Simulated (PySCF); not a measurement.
## One change to the structure, seen by NMR

Starting compound: `InChI=1S/C6H8ClNSi/c7-5-9-6-3-1-2-4-8-6/h1-4H,5,9H2`.

¹H NMR (500 MHz, computed): δ 8.97 (d, 1H), 7.89 (m, 1H), 7.70 (d, 1H), 7.38 (m, 1H), 4.83 (t, 2H), 3.65 (t, 2H). ¹³C{¹H} NMR (computed): δ 167.3 (C), 155.5 (CH), 139.9 (CH), 136.3 (CH), 128.7 (CH), 29.6 (CH2).

- PBE0/pcSseg-1 with gauge-including orbitals
- geometry from GFN2-xTB
- program: PySCF 2.14
- single conformer, non-relativistic Hamiltonian, gas phase, one averaged value for each set of equivalent atoms

Referencing at the same level of theory: ¹H (σref 31.72) and ¹³C (σref 186.93) against TMS. Where no couplings were computed, multiplicities follow the n + 1 count of equivalent neighbours, and m marks all less simple cases (inequivalent or close neighbours, rings, F or P nearby). Shifts are as computed. Against solution values, carbons near 30 ppm lie about +3 ppm off and those near 130 ppm about +5 ppm; carbons on Cl a further +6 ppm. Of 1309 compounds with measured shifts, 239 miss one by over three times the rms of a fit or turn the order of signals round; such compounds aren't used in these exercises. Carbons bonded to Cl come out too deshielded. OH and NH positions are gas-phase values without hydrogen bonding to other molecules.

Product 1. ¹H NMR (500 MHz, computed): δ 8.30 (s, 1H), 7.45 (d, 1H), 6.94 (d, 1H), 4.75 (t, 2H), 3.57 (t, 2H), 3.45 (br s, 2H). ¹³C{¹H} NMR (computed): δ 150.7 (C), 147.2 (C), 139.8 (CH), 136.8 (CH), 121.6 (CH), 29.7 (CH2).

Product 2. ¹H NMR (500 MHz, computed): δ 9.55 (s, 1H), 8.97 (d, 1H), 7.58 (d, 1H), 4.80 (t, 2H), 3.70 (t, 2H). ¹³C{¹H} NMR (computed): δ 177.2 (C), 164.4 (CH), 161.3 (CH), 134.5 (CH), 29.3 (CH2).

Product 3. ¹H NMR (500 MHz, computed): δ 8.76 (d, 1H), 7.90 (m, 1H), 7.82 (m, 1H), 7.39 (m, 1H), 5.69 (t, 2H), 4.97 (t, 2H). ¹³C{¹H} NMR (computed): δ 169.8 (C), 154.8 (CH), 140.4 (CH), 136.6 (CH), 128.8 (CH).

Product 4. ¹H NMR (500 MHz, computed): δ 8.27 (d, 1H), 7.22 (m, 1H), 6.89 (d, 1H), 4.80 (t, 2H), 3.66 (t, 2H), 3.59 (br s, 2H). ¹³C{¹H} NMR (computed): δ 153.7 (C), 145.5 (C), 144.3 (CH), 130.3 (CH), 122.3 (CH), 29.3 (CH2).

Product 5. ¹H NMR (500 MHz, computed): δ 8.81 (d, 1H), 7.82 (d, 1H), 7.39 (m, 1H), 4.88 (t, 2H), 3.54 (t, 2H). ¹³C{¹H} NMR (computed): δ 167.4 (C), 153.0 (CH), 151.0 (C), 140.1 (CH), 129.8 (CH), 29.5 (CH2).

Each product comes from one edit: ring CH replaced by N (`ClC[SiH2]c1ccncn1`); H on C replaced by Cl (`ClC[SiH2]c1ncccc1Cl`); C replaced by Si (`Cl[SiH2][SiH2]c1ccccn1`); H on C replaced by NH2 (`Nc1ccc([SiH2]CCl)nc1`); H on C replaced by NH2 (`Nc1cccnc1[SiH2]CCl`). Which is which?

## Answers


- Product 1: H on C replaced by NH2, Nc1ccc([SiH2]CCl)nc1. δC 139.8: aromatic CH next to a ring nitrogen. δC 136.8, 121.6: aromatic CH.
- Product 2: ring CH replaced by N, ClC[SiH2]c1ccncn1. δH 9.55: hydrogen on an aromatic CH between two ring heteroatoms; it sits in the deshielding region of the aromatic ring current. δH 8.97: hydrogen on an aromatic CH next to a ring nitrogen; ring current plus the neighbouring ring nitrogen.
- Product 3: C replaced by Si, Cl[SiH2][SiH2]c1ccccn1. δC 140.4, 136.6, 128.8: aromatic CH. δH 8.76: hydrogen on an aromatic CH next to a ring nitrogen; ring current plus the neighbouring ring nitrogen.
- Product 4: H on C replaced by NH2, Nc1cccnc1[SiH2]CCl. δC 144.3: aromatic CH next to a ring nitrogen; the adjacent pyridine-type nitrogen withdraws density from it. δC 130.3, 122.3: aromatic CH.
- Product 5: H on C replaced by Cl, ClC[SiH2]c1ncccc1Cl. δC 151.0: aromatic carbon bearing chlorine. δH 8.81: hydrogen on an aromatic CH next to a ring nitrogen; ring current plus the neighbouring ring nitrogen.

Time and hardware: 6 timed runs behind this (PBE0/pcSseg-1 NMR shielding; inputs of 16 to 19 atoms) took 63 s to 1.9 min of wall time each (median 84 s), on one thread of Arm Neoverse N1. The hosts were shared with other jobs.
